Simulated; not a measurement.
Cost and result up the ladder for Ag(CO)(SMe) (C₂H₃AgOS) (8 atoms). Charge 0, multiplicity 1. Geometry: PBE0-D4/def2-SVP.

```xyz
8

Ag    1.358    0.475   -0.283
C     3.281   -0.078    0.029
O     4.347   -0.402    0.211
S    -0.800    1.180   -0.684
C    -1.861   -0.102    0.069
H    -1.704   -0.187    1.154
H    -1.715   -1.088   -0.394
H    -2.905    0.202   -0.101
```

The program on 4 threads of Arm Neoverse V2 on a shared host. Times are rough, and most runs start from the orbitals of an earlier one. ωB97M-V/def2-TZVP serves as the yardstick here, not as an exact answer. Differences are given only for rows in sets of like size (and for xTB, whose basis is part of the method), since another set adds its own error. Binding counts from free atoms at the same level (Ag doublet, C triplet, O triplet, S triplet, H doublet; other spins of the atoms weren't run), without zero-point energy or a counterpoise term.

In the def2 sets Ag takes a core potential; there is no spin–orbit coupling. LC-ωPBE has ω = 0.4 bohr⁻¹. B3LYP takes the VWN-RPA correlation. Correlated methods freeze 8 core orbitals; core or outer-core shells of Ag are correlated, in sets that lack core-valence functions.

Correlated methods converge slowly with the basis.

```json
{"level": "PBE0-D4/def2-SVP", "functions": "106", "binding energy per atom (eV)": "3.88", "difference from ωB97M-V/def2-TZVP (eV)": "–", "remarks": "–"}
{"level": "PBE0-D4/def2-TZVP", "functions": "188", "binding energy per atom (eV)": "3.86", "difference from ωB97M-V/def2-TZVP (eV)": "-0.02", "remarks": "–"}
{"level": "LC-ωPBE/def2-TZVP", "functions": "188", "binding energy per atom (eV)": "3.84", "difference from ωB97M-V/def2-TZVP (eV)": "-0.05", "remarks": "–"}
{"level": "PBE-D4/def2-TZVP (with forces)", "functions": "188", "binding energy per atom (eV)": "4.01", "difference from ωB97M-V/def2-TZVP (eV)": "0.13", "remarks": "–"}
{"level": "B3LYP-D4/def2-TZVP", "functions": "188", "binding energy per atom (eV)": "3.83", "difference from ωB97M-V/def2-TZVP (eV)": "-0.05", "remarks": "–"}
{"level": "r2SCAN-D4/def2-TZVPD", "functions": "227", "binding energy per atom (eV)": "3.90", "difference from ωB97M-V/def2-TZVP (eV)": "0.02", "remarks": "–"}
{"level": "ωB97M-V/def2-TZVP", "functions": "188", "binding energy per atom (eV)": "3.88", "difference from ωB97M-V/def2-TZVP (eV)": "0.00", "remarks": "–"}
{"level": "BLYP-D4/def2-TZVP", "functions": "188", "binding energy per atom (eV)": "3.89", "difference from ωB97M-V/def2-TZVP (eV)": "0.00", "remarks": "–"}
{"level": "CAM-B3LYP-D4/def2-TZVP", "functions": "188", "binding energy per atom (eV)": "3.85", "difference from ωB97M-V/def2-TZVP (eV)": "-0.04", "remarks": "–"}
{"level": "r2SCAN0-D4/def2-TZVP", "functions": "188", "binding energy per atom (eV)": "3.77", "difference from ωB97M-V/def2-TZVP (eV)": "-0.11", "remarks": "–"}
{"level": "CCSD(T)/def2-TZVP", "functions": "188", "binding energy per atom (eV)": "3.74", "difference from ωB97M-V/def2-TZVP (eV)": "-0.14", "remarks": "test for broken spin undecided"}
{"level": "PBE-D4/def2-TZVPD", "functions": "227", "binding energy per atom (eV)": "4.01", "difference from ωB97M-V/def2-TZVP (eV)": "0.13", "remarks": "–"}
{"level": "PBE0-D4/def2-TZVPD", "functions": "227", "binding energy per atom (eV)": "3.86", "difference from ωB97M-V/def2-TZVP (eV)": "-0.02", "remarks": "–"}
{"level": "r2SCAN-D4/def2-TZVP", "functions": "188", "binding energy per atom (eV)": "3.90", "difference from ωB97M-V/def2-TZVP (eV)": "0.02", "remarks": "–"}
```

Q: Estimate how long each takes.

A: PBE0-D4/def2-SVP 1.5 s; BLYP-D4/def2-TZVP 1.8 s; PBE-D4/def2-TZVP (with forces) 2.1 s; LC-ωPBE/def2-TZVP 2.1 s; PBE0-D4/def2-TZVP 2.3 s; B3LYP-D4/def2-TZVP 2.3 s; CAM-B3LYP-D4/def2-TZVP 2.5 s; PBE-D4/def2-TZVPD 2.6 s; PBE0-D4/def2-TZVPD 3.3 s; r2SCAN-D4/def2-TZVP 3.8 s; r2SCAN0-D4/def2-TZVP 4 s; r2SCAN-D4/def2-TZVPD 4.9 s; ωB97M-V/def2-TZVP 8 s; CCSD(T)/def2-TZVP 1.9 min. On shared hardware such times vary by a factor of up to 3.
